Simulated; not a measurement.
All-electron atom: Fm I in [Rn] 5f12 7s2. All-electron calculation, scalar-relativistic Kohn-Sham, BLYP, spin-polarised, spherical densities, finite nucleus; open shells are filled with parallel spins first (spin-orbit coupling, left out, can overturn this in heavy ions); Fermi nuclear charge, rms radius 5.89 fm (estimated from 0.836 A^(1/3) + 0.57 fm). Program: a radial shooting solver on a logarithmic mesh with Libxc functionals.

Local quantities along the radius. ELF = 1/(1 + alpha^2) is the electron localisation function; alpha = (tau - tau_W)/tau_unif compares the Pauli kinetic energy density with that of the uniform gas (summed over spins). tau is taken from the large components.

```
   r/bohr * ELF (the largest magnitude, 1, reaches the edge; | marks zero)
 0.001122 |                                                      *
 0.001546 |                                                      *
 0.002129 |                                                      *
 0.002932 |                                                      *
  0.00407 |                                                      *
 0.005604 |                                                     *
 0.007718 |                                                 *
  0.01063 |                                    *
  0.01475 |                   *
  0.02032 |                     *
  0.02798 |                                   *
  0.03853 |                                        *
  0.05349 |                          *
  0.07367 |                    *
   0.1014 |                                    *
   0.1397 |                             *
   0.1939 |                   *
   0.2671 |                                      *
   0.3678 |                          *
   0.5065 |                    *
   0.7031 |                                  *
   0.9683 |                        *
    1.333 |                          *
    1.836 |                       *
    2.549 |        *
    3.511 |             *
    4.835 |                                          *
    6.658 |                                                  *
    9.242 |                                               *
    12.73 |                *
```

On this mesh the ELF has minima near r = 0.017, 0.063, 0.17, 0.43, 1.1, 3.0 bohr, which separate the shells, and maxima near 0.039 (0.74), 0.12 (0.69), 0.27 (0.70), 0.70 (0.63), 1.6 (0.50), 6.7 (0.93).

Cost: the calculation behind this needed 0.38 s on one thread (processor not recorded).
